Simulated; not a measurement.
Results of a calculation; reference values are marked as such.
Species: Am III. Configuration: [Rn] 5f5 6f2 (not the ground configuration). Level of theory: Dirac Kohn-Sham, PBE, spin-unpolarised, spherical densities, point nucleus; open shells fill j = l - 1/2 first (a radial shooting solver on a logarithmic mesh with Libxc functionals). Some entries of the table are withheld. Estimate them.

orbital  occ.  eigenvalue (eV)  <1/r> (bohr^-1)  r(max) (bohr)
1s1/2       2        -125368.2            130.7       0.007638
2s1/2       2        -23725.75            33.25        0.04615
2p1/2       2        -22893.14            33.10        0.03265
2p3/2       4        -18394.20            23.65        0.04199
3s1/2       2        -6073.541            12.04            (1)
3p1/2       2        -5696.831            11.92         0.1206
3p3/2       4        -4651.319            9.416         0.1391
3d3/2       4        -4066.013            9.320            (2)
3d5/2       6        -3858.033            8.833            (3)
4s1/2       2        -1599.400            5.161            (4)
4p1/2       2        -1428.397            5.042         0.2857
4p3/2       4        -1151.363            4.184         0.3212
4d3/2       4              (5)            4.007         0.3084
4d5/2       6              (6)            3.836         0.3185
4f5/2       6        -478.4745            3.581         0.2688
4f7/2       8        -464.9908            3.517         0.2731
5s1/2       2        -383.7039            2.312         0.5974
5p1/2       2        -315.7760            2.198         0.6129
5p3/2       4        -247.5321            1.877         0.6851
5d3/2       4        -148.4755            1.659         0.7336
5d5/2       6        -138.2559            1.594         0.7567
6s1/2       2         -79.5281           0.9906          1.253
6p1/2       2         -58.9524           0.8885          1.356
6p3/2       4         -46.8253           0.7604          1.540
5f5/2       5         -32.6798            1.110            (7)
5f7/2       0         -31.3154            1.085            (8)
6f5/2       2          -7.3278           0.2433            (9)
6f7/2       0          -7.2749           0.2414           (10)

Answer. 
(1) 3s1/2 r(max) (bohr): 0.1305
(2) 3d3/2 r(max) (bohr): 0.1067
(3) 3d5/2 r(max) (bohr): 0.1115
(4) 4s1/2 r(max) (bohr): 0.2900
(5) 4d3/2 eigenvalue (eV): -882.5616
(6) 4d5/2 eigenvalue (eV): -832.2142
(7) 5f5/2 r(max) (bohr): 0.9304
(8) 5f7/2 r(max) (bohr): 0.9477
(9) 6f5/2 r(max) (bohr): 4.501
(10) 6f7/2 r(max) (bohr): 4.547

Run time: the run behind this took 0.3 s of wall time on one thread (processor not recorded).
